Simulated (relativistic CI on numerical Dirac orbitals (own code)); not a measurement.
Forbidden lines of Lr L

Method of calculation: Dirac-Coulomb-Breit CI, orbitals from a KLI potential per configuration, a model potential for QED, unscaled Slater integrals (own radial code, finite nucleus).

Configurations in the expansion (outside the closed core [Ar] 3d10 4p6): 4s2 4d10 4f8, 4s2 4d9 4f9, 4s2 4d8 4f10, 4s2 4d10 4f7 5s, 4s2 4d10 4f6 5s2, 4s 4d10 4f9, 4s2 4d10 4f7 6s, 4d10 4f10, 4s2 4d10 4f7 7s, 4s 4d10 4f7 5s2. Levels of other configurations are missing.

```
λ vac (nm)                  Lower                   Upper  Type   A (s⁻¹)  log gf
    40.226  4s2 4d10 4f8 5G_6 [1]  4s2 4d10 4f8 3H_5 [16]    M1  6.76e+04   -4.74
    41.730  4s2 4d10 4f8 3P_2 [3]  4s2 4d10 4f8 3F_2 [25]    M1  9.49e+04   -4.91
    42.643  4s2 4d10 4f8 3F_4 [2]  4s2 4d10 4f8 3H_5 [16]    M1  6.24e+04   -4.73
    42.816  4s2 4d10 4f8 5G_6 [1]  4s2 4d10 4f8 3G_5 [13]    M1  8.80e+04   -4.57
    46.944  4s2 4d10 4f8 5G_6 [1]  4s2 4d10 4f8 3I_7 [11]    M1  6.50e+04   -4.49
    47.458  4s2 4d10 4f8 7F_5 [5]  4s2 4d10 4f8 7F_5 [37]    M1  1.54e+05   -4.24
    49.250  4s2 4d10 4f8 7F_6 [6]  4s2 4d10 4f8 7F_5 [37]    M1  7.22e+04   -4.54
    49.555  4s2 4d10 4f8 7F_6 [6]  4s2 4d10 4f8 1I_6 [35]    M1  8.27e+04   -4.40
    50.513  4s2 4d10 4f8 3P_2 [3]  4s2 4d10 4f8 3F_2 [18]    M1  6.59e+04   -4.90
    51.802  4s2 4d10 4f8 7F_6 [6]  4s2 4d10 4f8 7F_6 [33]    M1  2.48e+05   -3.89
    53.928  4s2 4d10 4f8 7F_3 [7]  4s2 4d10 4f8 7F_2 [34]    M1  2.83e+05   -4.21
    53.928  4s2 4d10 4f8 3F_4 [2]   4s2 4d10 4f8 5D_4 [8]    M1  1.57e+05   -4.21
    54.882  4s2 4d10 4f8 7F_5 [5]  4s2 4d10 4f8 7F_4 [31]    M1  2.47e+05   -4.00
    58.678  4s2 4d10 4f8 5D_4 [8]  4s2 4d10 4f8 7F_5 [37]    M1  5.25e+04   -4.53
    59.916  4s2 4d10 4f8 5G_6 [1]   4s2 4d10 4f8 7F_6 [6]    M1  1.72e+05   -3.92
    59.989  4s2 4d10 4f8 7F_3 [7]  4s2 4d10 4f8 7F_4 [31]    M1  7.54e+04   -4.44
    62.244  4s2 4d10 4f8 3F_4 [2]   4s2 4d10 4f8 7F_3 [7]    M1  1.51e+05   -4.21
    62.801  4s2 4d10 4f8 5G_6 [1]   4s2 4d10 4f8 7F_5 [5]    M1  9.86e+04   -4.19
    68.897  4s2 4d10 4f8 3F_4 [2]   4s2 4d10 4f8 7F_5 [5]    M1  3.92e+04   -4.51
    70.927  4s2 4d10 4f8 3P_2 [3]   4s2 4d10 4f8 5D_1 [9]    M1  1.36e+05   -4.51
```

Terms are leading LS components. Brackets give the number of a level in order of energy, since labels repeat. The list gives strong lines, with weight on those to low levels, among the lowest 400 of 9810 levels, so that lines to higher ones, which can be the strongest, are missing. Levels whose partners in the same complex of configurations lie outside the list can be far off, and so can their lines. Rates are taken at the computed energies, electric ones in the length gauge.

At this charge energies of transitions that change n are usually good to better than 1 %, and those within a shell (Δn = 0) to a few per cent.

LS names give the leading component of a level, which can be under half, so a name can repeat, a term be missing and a line seem to break the LS rules.

Run time: the run behind this took 38 s of wall time on one thread (processor not recorded).
